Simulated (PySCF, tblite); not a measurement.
Isomers of C5H11F3Si2, one GFN2-xTB conformer each. Single-point energies are computed at PBE0/pcSseg-1 (PySCF, gas phase, no added dispersion term), electronic only.

Task: Rank them by PBE0/pcSseg-1 energy, lowest first (kJ/mol).
A. `[F:1][CH2:2]/[CH:3]=[CH:4]\[SiH2:5][C@H:6]([SiH3:7])[CH:8]([F:9])[F:10]` with F1–C2–C3–C4 -6°, C3–C4–Si5–C6 75°, C4–Si5–C6–Si7 170°, Si5–C6–C8–F9 62°
B. `[CH3:1][Si@@H:2]1[SiH2:3][CH2:4][CH2:5][C@@H:6]1[C:7]([F:8])([F:9])[F:10]` with C1–Si2–Si3–C4 -115°, Si2–Si3–C4–C5 27°, Si3–C4–C5–C6 -52°, C4–C5–C6–C7 178°
C. `[CH2:1]=[CH:2][CH2:3][CH2:4][SiH2:5][SiH2:6][C:7]([F:8])([F:9])[F:10]` with C1–C2–C3–C4 122°, C2–C3–C4–Si5 -178°, C3–C4–Si5–Si6 -176°, C4–Si5–Si6–C7 -166°

Result: B (0.0), C (170.2), A (182.3).

As drawn, the lowest has an Si–Si bond, which the highest lacks; the highest has a C=C bond outside aromatic rings, which the lowest lacks. GFN2-xTB itself gives, in the same order: 0.0, 117.8, 92.4. Both levels put the same isomer lowest; measured from each level's own lowest isomer, the values differ by up to 89.9 kJ/mol (FC/C=C\[SiH2][C@H]([SiH3])C(F)F: 92.4 against 182.3).

Task: Which frontier levels, dipoles and rotational constants go with these structures?

Result: 
```csv
SMILES,"HOMO (eV, PBE0/pcSseg-1)",LUMO (eV),dipole (D),"A, B, C (MHz)"
C[Si@@H]1[SiH2]CC[C@@H]1C(F)(F)F,-7.95,-0.16,2.24,"1504, 724.3, 575.3"
C=CCC[SiH2][SiH2]C(F)(F)F,-7.65,-0.80,3.33,"2997, 284.0, 279.7"
FC/C=C\[SiH2][C@H]([SiH3])C(F)F,-7.97,-0.80,4.11,"1355, 569.6, 525.9"
```

Task: What happens when harmonic zero-point energies from GFN2-xTB frequencies are added?

Result: 
| SMILES | ZPE (kJ/mol) | electronic (kJ/mol) | with ZPE (kJ/mol) |
| --- | --- | --- | --- |
| C[Si@@H]1[SiH2]CC[C@@H]1C(F)(F)F | 388.9 | 0.0 | 0.0 |
| C=CCC[SiH2][SiH2]C(F)(F)F | 374.1 | 170.2 | 155.4 |
| FC/C=C\[SiH2][C@H]([SiH3])C(F)F | 370.5 | 182.3 | 163.9 |

The zero-point energies span 18.4 kJ/mol. The order is unchanged.

Wall times with 21 atoms in the input: PBE0/pcSseg-1 NMR shielding in PySCF (3 runs), 98 s to 2.3 min each. They ran on one thread of AMD EPYC or Arm Neoverse N1. The hosts were shared with other jobs, which can slow a run.
